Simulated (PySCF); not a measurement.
# Dipole moment and polarisability of (ClGaNMe)3 ring

(ClGaNMe)3 ring, C3H9Cl3Ga3N3.
Cartesian coordinates in Å at the PBE0-D3(BJ)/def2-SVP level; atoms count from 1:
```xyz
21
C3H9Cl3Ga3N3 angstrom
Ga     0.7098    1.5814   -0.5223
Cl     1.7137    3.4330   -0.9385
N      1.4744    0.0204   -1.0780
C      2.6791    0.0323   -1.9033
Ga     0.7678   -1.5575   -0.4921
Cl     1.8264   -3.3808   -0.8854
N     -0.7567   -1.6008    0.5116
C     -1.3294   -2.8738    0.9411
Ga    -1.4911   -0.0163    1.0422
Cl    -3.0896   -0.0276    2.4734
N     -0.8264    1.5833    0.4646
C     -1.4738    2.8372    0.8405
H      2.4448   -0.0689   -2.9778
H      3.2375    0.9739   -1.7813
H      3.3585   -0.7945   -1.6410
H     -0.5476   -3.6275    1.1272
H     -1.9077   -2.7582    1.8714
H     -2.0133   -3.2959    0.1837
H     -0.7406    3.6515    0.9548
H     -2.0138    2.7394    1.7956
H     -2.2087    3.1655    0.0842
```

Level: CAM-B3LYP/def2-SVPD (PySCF), static field, nuclei fixed, core orbitals frozen in the response. The polarisability tensor in these axes (au):

```
x   174.81  -1.13 -39.81
y    -1.13 202.46  -1.34
z   -39.81  -1.34 144.83
```

Question: Give the principal values, the mean and the anisotropy Δα = √{½[(α1 − α2)² + (α2 − α3)² + (α1 − α3)²]}.

Answer: Principal values 117.25, 202.24 and 202.61 au; mean 174.03 au = 25.79 Å³ = 28.69 × 10⁻⁴⁰ C²·m²/J; Δα = 85.18 au (49 % of the mean).

Question: What is the dipole moment, and where does it point?

Answer: (-0.51, -0.02, -0.66) D, 0.83 D in size, pointing from the negative to the positive side. Measured along this direction, the outermost atoms are H15 at the negative end and H21 and H18 at the positive end.

Question: Rayleigh depolarisation ratio (linearly polarised light, static tensor)?

Answer: ρ = 3Δα²/(45ᾱ² + 4Δα²) = 21765.4/(1362915 + 29020.6) = 0.0156.

Question: What would n − 1 = 2πNα be for an ideal gas of these molecules at 500 K and 1 atm, electronic part alone?

Answer: N = p/kT = 1.4678 × 10¹⁹ cm⁻³, so n − 1 = 2π × N × 25.79 × 10⁻²⁴ cm³ = 2378 × 10⁻⁶ at long wavelengths, for an ideal gas.

Question: Molar refractivity from α?

Answer: Lorentz–Lorenz: R = (4π/3)N_A α = 2.5225 cm³/(mol·Å³) × 25.79 Å³ = 65.1 cm³/mol, in the limit of long wavelengths.

Question: In TDDFT the mean static polarisability is Σ f/ω² over all singlet excitations (ω in hartree). How much of it do the 15 lowest give? Their energies (eV) and oscillator strengths: 4.86, 0.0011; 4.87, 0.0011; 5.66, 0.0002; 5.77, 0.0194; 6.08, 0.1181; 6.09, 0.1157; 6.18, 0.0002; 6.39, 0.0286; 6.40, 0.0308; 6.47, 0.0044; 6.51, 0.0002; 6.55, 0.0033; 6.56, 0.0030; 6.92, 0.0014; 6.99, 0.2732.

Answer: They add up to 10.61 au, 6.1 % of the 174.03 au; the largest single term is 4.14 au, from the state at 6.99 eV. Terms in order: 0.04, 0.03, 0.01, 0.43, 2.36, 2.31, 0.00, 0.52, 0.56, 0.08, 0.00, 0.06, 0.05, 0.02, 4.14 au. Higher excitations give the rest. The strengths listed sum to 0.601.

Question: Traceless (Buckingham) quadrupole moment about the centre of nuclear charge: eigenvalues?

Answer: -7.50, -7.25, 14.74 D·Å. The values depend on the origin, since the dipole doesn't vanish. The electronic extent ⟨r²⟩ about the same centre is 5647 bohr², a root-mean-square distance of 2.87 Å for the 192 electrons.

One conformer (not necessarily the lowest) at the PBE0-D3(BJ)/def2-SVP geometry, without solvent, vibrations or thermal averaging. The calculation is non-relativistic, for gallium too.

The run behind these numbers computed excited states as well. The run took 2.8 min wall, 6.2 min CPU (with the writing of density and orbital grids) on 2 threads of an AMD EPYC 9R45, no GPU (shared host), and the process peaked at 3.8 GiB of memory.
